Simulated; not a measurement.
Spin polarisation of the 7s1 shell in Lr2+. Start: [Rn] 5f14 7s(up 0.5, down 0.5); electrons of 7s are moved from spin down to spin up, other shells keep equal spins. All-electron calculation, non-relativistic Kohn-Sham, r2SCAN, spin-polarised, spherical densities, point nucleus; meta-GGA in the generalised Kohn-Sham scheme. Program: a radial shooting solver on a logarithmic mesh with Libxc functionals.

moment (Bohr magnetons),E - E(0) (eV),e(7s up) (eV),e(7s down) (eV),5f down minus up (eV),6p down minus up (eV)
0,0.000,-15.064,-15.064,0.000,0.000
0.25,-0.029,-15.276,-14.814,0.015,0.003
0.5,-0.117,-15.459,-14.512,0.029,0.008
0.75,-0.267,-15.612,-14.144,0.045,0.013

At moment 0.75 the spin-polarisation energy is -0.267 eV and the 7s exchange splitting 1.468 eV, that is 1.957 eV per Bohr magneton; E = -I m^2/4 would give I = 1.900 eV.

Run times: 5 timed runs behind this needed 0.29 to 0.34 s of wall time each (median 0.32 s), on one thread (processor not recorded).
